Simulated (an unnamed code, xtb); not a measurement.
Final energies of C2H8OSi (drawn as CO[SiH2]C), multiplicity 1 in kcal/mol relative to the start "flat 2D drawing with 0.05 A of noise", each level at its own relaxed geometry (xtb for GFN2-xTB, else the unnamed code in def2-TZVP; the unnamed code runs restricted). A few starts can't show that the lowest structure is among them.

The structure taken as zero, at B3LYP (VWN5)/def2-TZVP:

```xyz
12

C      2.1349     0.0764    -0.2759
O      0.7515     0.2913    -0.4968
Si    -0.4489    -0.2895     0.4759
C     -2.0749     0.2630    -0.2462
H      2.3814    -0.9909    -0.2900
H      2.4573     0.4975     0.6826
H      2.6879     0.5707    -1.0756
H     -0.3707    -1.7752     0.5458
H     -0.2744     0.2278     1.8616
H     -2.1341     1.3525    -0.2872
H     -2.9058    -0.0995     0.3646
H     -2.2042    -0.1241    -1.2589
```
Charge 0, spin multiplicity 1.

```csv
start,ends at B3LYP (VWN5) as,GFN2-xTB,PBE,B3LYP (VWN5)
flat 2D drawing with 0.05 A of noise,same bonds (Cs),0.0,0.0,0.0
"torsions set: C1-O2-Si3-C4 = 60 deg, H5-C1-O2-Si3 = 0 deg, O2-Si3-C4-H10 = 180 deg","same bonds (C1); against the zero: another conformation, C–O–Si–C torsions 70° against 180°",0.9,0.6,…
```

Estimate the withheld B3LYP (VWN5) energies.


- torsions set: C1-O2-Si3-C4 = 60 deg, H5-C1-O2-Si3 = 0 deg, O2-Si3-C4-H10 = 180 deg, B3LYP (VWN5): 0.7
